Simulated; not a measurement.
Start from `CC(N)[SiH2]F` and change one atom or group to get `C[CH]([AlH2])[SiH2]F`.

PBE0-D4/def2-TZVP geometries, multiplicity 1. Each molecule was computed in one conformer, which needn't be the lowest. `C[CH]([AlH2])[SiH2]F` holds a close contact that its SMILES doesn't draw: F···Al 2.07 Å.

```tsv
property	`CC(N)[SiH2]F`
ideal-gas entropy at 298 K and 1 bar (rigid rotor, harmonic PBE0-D4/def2-TZVP) / J/(mol·K)	346
size of the dipole moment (PBE/def2-TZVPP) / D	1.04
LUMO energy (B3LYP/def2-TZVPP) / eV	0.02
HOMO energy (ωB97M-V/def2-TZVPP) / eV	-9.01
LUMO energy (PBE/def2-TZVPP) / eV	-0.60
HOMO–LUMO gap (PBE/def2-TZVPP) / eV	4.75
```

Q: Give the same properties after the change, and the shifts. (An estimate is asked.)

A: The calculation gave: 
| property | `C[CH]([AlH2])[SiH2]F` | shift |
| --- | --- | --- |
| ideal-gas entropy at 298 K and 1 bar (rigid rotor, harmonic PBE0-D4/def2-TZVP) / J/(mol·K) | 360 | 14 |
| size of the dipole moment (PBE/def2-TZVPP) / D | 2.35 | 1.31 |
| LUMO energy (B3LYP/def2-TZVPP) / eV | -1.12 | -1.14 |
| HOMO energy (ωB97M-V/def2-TZVPP) / eV | -9.41 | -0.40 |
| LUMO energy (PBE/def2-TZVPP) / eV | -1.75 | -1.15 |
| HOMO–LUMO gap (PBE/def2-TZVPP) / eV | 4.36 | -0.39 |

With PBE0 the HOMO falls by 0.56 eV and the LUMO falls by 1.18 eV, so the gap narrows by about 0.62 eV. PBE moves the HOMO by -0.76 eV and ωB97M-V by -0.40 eV. Dipoles are sizes alone; their direction can turn.

Positive LUMOs are unbound, so they and the gaps depend on the basis.

B3LYP here is the variant with VWN-RPA as its local correlation; programs differ in this.

Wall times of runs on species here (13 atoms): PBE0-D4/def2-TZVPP single point (2 runs), 2.3 to 2.6 s each; B97M-V/def2-TZVPP single point (2 runs), 5.5 to 6 s each; wB97M-V/def2-TZVPP single point (2 runs), 8 s each; PBE0-D4/def2-TZVP relaxation (2 runs), 24 to 25 s each; PBE0-D4/def2-TZVP vibrational analysis (2 runs), 2.2 to 2.7 min each. They ran on 4 threads of Intel Xeon Platinum 8488C (where recorded). Some hosts were shared, so the times are rough. The program was a development build.
